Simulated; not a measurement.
`C[SiH]1[AlH][Se]1` + `C[SiH2]C(N)F` → `C[Si]1(N)[AlH][Se]1` + `C[SiH2]CF`  (redistribution)

Gas-phase electronic energies from the program, PBE0-D4/def2-TZVP geometries. CCSD(T)/CBS adds triple-zeta CCSD(T) − MP2 to the extrapolated MP2 energy (def2 sets, frozen cores). DFT in def2-TZVPP. For Se outer-core shells are correlated without core-valence functions, which leaves a few kJ/mol of doubt a bond. Scalar relativity is left out up to krypton. Each species was taken in one conformer, which may not be the lowest.

CCSD(T)/CBS gives -0.95 eV.

**Question.** Another level gave -0.95 eV. Which?
A. ωB97M-V/def2-TZVPP
B. PBE/def2-TZVPP
C. PBE0/def2-TZVPP
D. HF/def2-TZVPP

**Answer.** D. HF/def2-TZVPP -0.95, PBE0 -0.86, PBE -0.82, ωB97M-V -0.90 eV.

Largest T1 diagnostic among the species: 0.012.

From PBE to PBE0 (25 % exact exchange), in def2-TZVPP and without D4, ΔE moves by −0.04 eV.

CCSD(T)/CBS has its own doubt, a few kJ/mol and more with outer-core shells, so smaller differences from it don't rank the levels.

Wall-clock times of runs on species here (9 to 13 atoms): PBE0-D4/def2-TZVPP single point (4 runs), 3 to 19 s each; CCSD(T)/def2-TZVPP single point (4 runs), 78 s to 8.8 min each. They ran on 2 to 4 threads of various Arm Neoverse and Intel Xeon processors. The hosts were shared, and the program was a development build.
